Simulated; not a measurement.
Results of a calculation; reference values are marked as such.
Problem. The table gives one normalised radial function P(r) = r R(r) (large component) of Th4+ in [Rn] (r in bohr). Level of theory: Dirac Kohn-Sham, LDA (Slater exchange, Perdew-Wang correlation), spin-unpolarised, spherical densities, point nucleus (a radial shooting solver on a logarithmic mesh with Libxc functionals).

r,P
0.002095,0.0000
0.003253,0.0000
0.00505,0.0000
0.007904,0.0000
0.01227,0.0002
0.01906,0.0009
0.02959,0.0041
0.04594,0.0169
0.07134,0.0593
0.1108,0.1659
0.172,0.3350
0.267,0.4094
0.4146,0.1323
0.649,-0.4558
1.008,-0.8506
1.565,-0.7635
2.429,-0.3974
3.772,-0.1000
5.857,-0.0079

Which n and l does it have? It may be an empty orbital.

Solution. n = 5, l = 3: the number of nodes gives n - l - 1 = 1, the rise at small r points to l (this Dirac orbital starts as r^gamma with gamma = sqrt((l + 1)^2 - (Z/c)^2) = 3.95; the j = 7/2 orbital of l + 1 starts with the same power, but with a smaller coefficient, and then steepens), and the extent must fit the shell. The curve is that of 5f7/2; the two j differ most near the nucleus, where j = l - 1/2 has the larger amplitude, and in heavy atoms j = l - 1/2 is also the more compact. 5f7/2 (empty): eigenvalue -35.766 eV, 1 radial node at r = 0.464 bohr, <r> = 1.47 bohr, 90 % of the charge inside 2.31 bohr.

Cost: the calculation behind this took 0.21 s of wall time on one thread of Arm Neoverse V2. The host was shared with other jobs, which can slow a run.
